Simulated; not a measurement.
Correlation energies from several functionals, in hartree. Species: Lr88+ [Ne] 3s2 3p3; Zn2+ [Ar] 3d10; Rn [Rn]; Mg [Ne] 3s2; Cr+ [Ar] 3d5. All-electron calculation, non-relativistic Kohn-Sham, PBE, spin-polarised, spherical densities, point nucleus. Program: a radial shooting solver on a logarithmic mesh with Libxc functionals. Every spin shell is full or empty, so the densities are truly spherical. Functionals are evaluated on that one density, not self-consistently.

functional,Lr88+,Zn2+,Rn,Mg,Cr+
PW92,-2.0912,-2.5728,-8.9914,-0.88764,-1.9208
VWN5,-2.0962,-2.5852,-9.0269,-0.89176,-1.9306
PZ,-2.0869,-2.5683,-9.0018,-0.88505,-1.9105
Chachiyo,-2.0689,-2.5341,-8.8947,-0.87049,-1.8838
LYP,-0.78674,-1.3725,-4.6683,-0.46060,-1.0069
P86,-1.3504,-1.5376,-5.9824,-0.46327,-1.1054
TPSS,-0.67563,-1.3623,-5.3212,-0.41362,-0.97965
revTPSS,-0.68233,-1.3821,-5.3668,-0.42696,-0.99751
SCAN,-0.70046,-1.3645,-5.3452,-0.41072,-0.97943
B95,-1.1996,-1.6308,-6.6063,-0.46904,-1.1502

Cost: 5 timed runs behind this took 0.1 to 0.27 s of wall time each (median 0.15 s), on one thread (processor not recorded).
